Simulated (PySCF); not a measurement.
Al2(mu-Br)2(Cl)4 (Al2Br2Cl4), SMILES [Cl][Al]([Cl])[Br].[Cl][Al]([Cl])[Br] (of the two monomers; the molecule is their bridged dimer), neutral, multiplicity 1. Atoms are numbered in the order given.

```xyz
8

Al     1.6613     0.0000    -0.0008
Al    -1.6613     0.0000    -0.0008
Br     0.0000     1.7729     0.0043
Cl     2.6815     0.0000     1.8197
Cl     2.6698     0.0000    -1.8279
Br     0.0000    -1.7729     0.0043
Cl    -2.6815     0.0000     1.8197
Cl    -2.6698     0.0000    -1.8279
```

Coordinates come from a PBE0-D3(BJ)/def2-SVP optimisation. The isomer is the one that the SMILES or the coordinates give; other isomers of the formula were not compared.

The numbers are results of PBE/def2-SVP run with PySCF, not measurements.

Symmetry labels are those of the subgroup C2v that the program uses (full group C2v).

List the valence orbital energies around the gap with their symmetry. (Estimate from the structure and the level; the computed values follow.)


| orbital | symmetry | energy (eV) |
|---|---|---|
| HOMO−7 | B2 | -8.38 |
| HOMO−6 | A1 | -8.35 |
| HOMO−5 | B1 | -8.28 |
| HOMO−4 | A2 | -8.10 |
| HOMO−3 | A2 | -8.07 |
| HOMO−2 | B1 | -7.93 |
| HOMO−1 | B2 | -7.85 |
| HOMO | A1 | -7.76 |
| LUMO | B1 | -1.89 |
| LUMO+1 | A1 | -1.75 |
| LUMO+2 | B2 | -1.10 |
| LUMO+3 | A1 | -0.14 |
